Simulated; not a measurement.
Compare A (`C=[CH][GeH]1[CH2][CH2]1`) with its isomer B (`C#[C][GeH]([CH3])[CH3]`).

Gas-phase electronic energies from the program, PBE0-D4/def2-TZVP geometries. CCSD(T)/CBS adds triple-zeta CCSD(T) − MP2 to the extrapolated MP2 energy (def2 sets, frozen cores). Functionals use def2-TZVPP. B3LYP here is the variant with VWN-RPA as its local correlation; programs differ in this. For Ge outer-core shells are correlated without core-valence functions, which leaves a few kJ/mol of doubt a bond. Scalar relativity is left out up to krypton. One conformer a species, not always the lowest.

A:

```xyz
13

C     0.777   -1.437   -1.561
C    -0.435   -1.309   -1.034
Ge   -0.993    0.217   -0.003
C     0.344    1.514    0.537
C    -0.086    0.592    1.677
H     1.529   -0.658   -1.475
H     1.070   -2.330   -2.106
H    -1.154   -2.114   -1.163
H    -2.441    0.675   -0.145
H     0.043    2.554    0.606
H     1.357    1.394    0.166
H    -0.652    1.039    2.487
H     0.642   -0.138    2.013
```

B:

```xyz
13

C     1.565    0.979    2.261
C     0.970    0.363    1.411
Ge    0.016   -0.582    0.050
C    -1.858   -0.055    0.140
C     0.810   -0.136   -1.673
H     2.092    1.519    3.013
H     0.173   -2.086    0.348
H    -2.271   -0.286    1.122
H    -2.435   -0.587   -0.618
H    -1.952    1.017   -0.035
H     0.726    0.936   -1.855
H     1.865   -0.411   -1.688
H     0.297   -0.671   -2.474
```

Question: Which isomer does CCSD(T)/CBS put lower? Give the gap. (An estimate is asked.)

Answer: The calculation gave: B, by 66.6 kJ/mol.

Question: Give E(B) − E(A) in kJ/mol with r2SCAN-D4, CCSD/def2-TZVPP, B3LYP, PBE0-D4, B3LYP-D4, CCSD(T)/def2-TZVPP, B2PLYP. (Best estimate.)

Answer: the program gave: r2SCAN-D4 -55.7, CCSD/def2-TZVPP -79.3, B3LYP -70.0, PBE0-D4 -47.5, B3LYP-D4 -67.7, CCSD(T)/def2-TZVPP -75.3, B2PLYP -76.9. None reverses the order clearly.

Largest T1 diagnostic: 0.011.

From PBE to PBE0 (25 % exact exchange), in def2-TZVPP and without D4, E(B) − E(A) moves by −3.8 kJ/mol. In def2-TZVPP, CCSD(T) changes the Hartree–Fock value by +28.2 kJ/mol (the triples alone add +4.0 kJ/mol) and MP2 changes it by +23.7 kJ/mol.

Wall times of runs on species here (13 atoms): PBE0-D4/def2-TZVPP single point (2 runs), 2.3 to 9 s each; B3LYP-D4/def2-TZVPP single point (2 runs), 2.9 to 12 s each; r2SCAN-D4/def2-TZVPP single point (2 runs), 2.5 to 14 s each; CCSD(T)/def2-TZVPP single point (2 runs), 6 to 25 s each; PBE0-D4/def2-TZVP relaxation (2 runs), 23 to 25 s each. They ran on one NVIDIA H100 GPU, with 2 threads of AMD EPYC 7R13. The hosts and some GPUs were shared, so the times are rough. The program was a development build.
